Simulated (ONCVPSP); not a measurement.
Pb: ONCV pseudisation with PBE, fully relativistic reference atom.

ONCVPSP 4.0.1 was run on this input:

```
# ATOM AND REFERENCE CONFIGURATION
# atsym  z   nc   nv     iexc    psfile
  Pb 82.00   11    4        4      upf
#
#   n    l    f
    1    0    2.00
    2    0    2.00
    2    1    6.00
    3    0    2.00
    3    1    6.00
    3    2   10.00
    4    0    2.00
    4    1    6.00
    4    2   10.00
    4    3   14.00
    5    0    2.00
    5    1    6.00
    5    2   10.00
    6    0    2.00
    6    1    1.50
#
# PSEUDOPOTENTIAL AND OPTIMIZATION
# lmax
    2
#
#   l,   rc,      ep,       ncon, nbas, qcut
    0    1.55    0.00    5    9    4.60
    1    1.60    0.00    4    8    8.40
    2    1.45    0.00    4    9   12.30
#
# LOCAL POTENTIAL
# lloc, lpopt,  rc(5),   dvloc0
    4    5    1.35    0.00
#
# VANDERBILT-KLEINMAN-BYLANDER PROJECTORs
# l, nproj, debl
    0    1    3.40
    1    2    1.30
    2    2    0.90
#
# MODEL CORE CHARGE
# icmod, fcfact, rcfact
    0    0.00    0.00
#
# LOG DERIVATIVE ANALYSIS
# epsh1, epsh2, depsh
   -5.00    5.00    0.04
#
# OUTPUT GRID
# rlmax, drl
    6.00    0.01
#
# TEST CONFIGURATIONS
# ncnf
    4
# nvcnf
#   n    l    f
    4
    5    1    6.00
    5    2   10.00
    6    0    2.00
    6    1    2.00
#
    4
    5    1    6.00
    5    2   10.00
    6    0    2.00
    6    1    1.00
#
    4
    5    1    6.00
    5    2   10.00
    6    0    2.00
    6    1    0.00
#
    4
    5    1    6.00
    5    2    9.00
    6    0    2.00
    6    1    2.00
#
```

Command:

```bash
oncvpspr.x < Pb.dat > Pb.out
```

The program printed (shortened: citation, most of the input echo, consistency checks and plot data are left out):

```
ONCVPSP  (Optimized Norm-Conservinng Vanderbilt PSeudopotential)
relativistic version 4.0.1

#   n    l    f        energy (Ha)
    1    0    2.00    -3.2333938D+03
    2    0    2.00    -5.7791533D+02
    2    1    6.00    -4.7443129D+02    -5.5491078D+02
    3    0    2.00    -1.3881011D+02
    3    1    6.00    -1.1049056D+02    -1.2844746D+02
    3    2   10.00    -8.9674482D+01    -9.3494630D+01
    4    0    2.00    -3.1527625D+01
    4    1    6.00    -2.2649852D+01    -2.7045207D+01
    4    2   10.00    -1.4539290D+01    -1.5359395D+01
    4    3   14.00    -4.9181697D+00    -5.1030399D+00
    5    0    2.00    -5.4145999D+00
    5    1    6.00    -3.0660235D+00    -3.8869466D+00
    5    2   10.00    -8.7142917D-01    -9.6646929D-01
    6    0    2.00    -5.6696188D-01
    6    1    1.50    -2.2406782D-01    -2.8487128D-01

Reference configufation results
  iterations    22
  all-electron total energy (Ha)   -2.09284705D+04

Begin loop to  construct optimized pseudo wave functions
and semi-local pseudopoentials for all angular momenta

Calculating optimized projector #   1

 for l=   0

    Fraction of norm inside rc  0.150189
    Optimizing pswf for qcut=   4.61 a_B^-1,  ecut=  10.62 Ha

optimize: ERROR ps0norm > uunorm, code will stop
```

The run stopped because the continuity conditions at rc already need more norm inside rc than the all-electron wave has, so norm conservation cannot be met.

The run took about 0.33 s on one core of a shared server CPU.
